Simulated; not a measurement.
Computed with an electronic-structure code on PBE0-D4/def2-TZVP structures; ΔE is electronic, products minus reactants. CCSD(T)/CBS is the MP2 limit (def2-TZVPP, def2-QZVPP) plus CCSD(T) − MP2 in def2-TZVPP, frozen cores. DFT in def2-TZVPP. For Br, Ga, Ge outer-core shells are correlated without core-valence functions, which leaves a few kJ/mol of doubt a bond. Scalar relativity is left out up to krypton. One conformer a species, not always the lowest.

Consider the substitution at a C–N bond: `CC(C)[NH][Ge]([Cl])([Cl])[Cl]` + `[OH][Ga]([Br])[O][SiH3]` → `CC(C)[O][Ga]([Br])[O][SiH3]` + `[NH2][Ge]([Cl])([Cl])[Cl]`.

```csv
level,ΔE (eV)
LDA (SPW92),0.12
BLYP-D4,0.07
CAM-B3LYP-D4,0.09
CCSD/def2-SVP,0.16
```

What does CCSD(T)/CBS give? (Best estimate.)

The program gave: +0.14 eV. The listed levels differ from it by -0.02, -0.07, -0.05, 0.02 eV.

Largest T1 diagnostic among the species: 0.012.

Leaving LDA and LC-ωPBE aside and taking each functional with its dispersion term where it has one, the values, not all of them listed here, spread over 0.07 eV, from B97M-V to PBE-QIDH. LDA lies +0.04 eV from PBE without D4. From BLYP to BHLYP (50 % exact exchange), in def2-TZVPP and without D4, ΔE moves by +0.04 eV.

CCSD(T)/CBS has its own doubt, a few kJ/mol and more with outer-core shells, so smaller differences from it don't rank the levels.

Wall times of runs on species here: PBE0-D4/def2-TZVP vibrational analysis (3 runs), 56 s to 6.7 min each. They ran on 2 to 5 threads of AMD EPYC 7R13 or Arm Neoverse V2, plus one NVIDIA H100 GPU for 2 of the runs. Shared hosts and GPUs; development build.
